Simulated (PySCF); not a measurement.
An unknown is described by computed data only.

Formula: C3H7FO3Si2.

| Item | Value |
| --- | --- |
| 1H NMR | chemical shifts (computed TMS as zero) by class: 5.58 (1 H), 5.42 (1 H), 5.12 (1 H), 4.85 (1 H), 4.22 (3 H) ppm [GIAO PBE0/pcSseg-1] |
| 13C NMR | chemical shifts (computed TMS as zero) by class: 192.5 (1 C), 120.5 (1 C), 79.7 (1 C) ppm [GIAO PBE0/pcSseg-1] |
| Rotational structure | rotational constants A, B, C: 2.322, 0.739, 0.676 GHz [GFN2-xTB] |
| NMR, other nuclei | isotropic shieldings of nuclei other than C and H, by class: -153 (1 O), 31 (1 O), 280 (1 O), 315 (1 F), 349 (1 Si), 430 (1 Si) ppm [GIAO PBE0/pcSseg-1] |
| Dipole | 2.83 D [PBE0/pcSseg-1] |

Gas-phase values; electronic properties from PySCF, density fitting. Levels stand in brackets. Isolated species at its GFN2-xTB geometry (one conformer only). GFN2-xTB frequencies show an imaginary mode (35i cm⁻¹), so this geometry is no minimum at that level. Each NMR value is the plain mean over a class of atoms that symmetry, rotation or inversion makes alike.

Problem. What is the compound? Reason from the data.

Solution. Numbering: `[O:1]=[C:2]([SiH3:3])[O:4][C@:5]1([F:6])[CH2:7][O:8][SiH2:9]1`. Its formula, C3H7FO3Si2, gives 2 degrees of unsaturation: 1 ring and 1 π bond in the structure found. 3 carbons fall into 3 classes; from least to most shielded: carbonyl carbon [C2] (192.5 ppm), sp3 C–F carbon [C5] (120.5 ppm), ring sp3 carbon bound to oxygen [C7] (79.7 ppm). Hydrogen classes from least to most shielded: 1 H on an oxygen-bound silicon, Si9 (5.58 ppm), 1 H on an oxygen-bound silicon, Si9 (5.42 ppm), 1 H on an sp3 carbon bound to oxygen, C7 (5.12 ppm), 1 H on an sp3 carbon bound to oxygen, C7 (4.85 ppm), 3 H on an SiH3 silicon, Si3 (4.22 ppm). The other shieldings belong to: -153 ppm, carbonyl oxygen [O1]; 31 ppm, oxygen singly bound to a carbonyl carbon [O4]; 280 ppm, silyl ether oxygen [O8]; 315 ppm, alkyl fluorine [F6]; 349 ppm, oxygen-bound silicon [Si9]; 430 ppm, SiH3 silicon [Si3]. The optimised geometry has point group C1 and is an asymmetric top. Structure: `O=C([SiH3])O[C@]1(F)CO[SiH2]1`. Computed isomers that give other values at the same levels: `CO[C@]1(F)[SiH2]OC(=O)[SiH2]1` (13C chemical shifts (computed TMS as zero) by class: 182.8 (1 C), 133.6 (1 C), 58.3 (1 C) ppm); `O=CO[C@@H]1C[Si@@H](F)O[SiH2]1` (13C chemical shifts (computed TMS as zero) by class: 171.3 (1 C), 66.9 (1 C), 20.0 (1 C) ppm); `O=CO[C@@H]1C[Si@H](F)O[SiH2]1` (13C chemical shifts (computed TMS as zero) by class: 171.4 (1 C), 68.8 (1 C), 19.9 (1 C) ppm). The assignments are read from this structure; whether some other isomer fits the data as well wasn't checked. The mirror image fits equally.

The values belong to the conformer `[O:1]=[C:2]([SiH3:3])[O:4][C@:5]1([F:6])[CH2:7][O:8][SiH2:9]1`: O1–C2–O4–C5 -5°, C2–O4–C5–F6 -98°.

Timing: 4 timed runs behind this (PBE0/pcSseg-1 NMR shielding; inputs of 16 atoms) took 39 to 41 s of wall time each, on one thread of Arm Neoverse V1. The hosts were shared with other jobs.
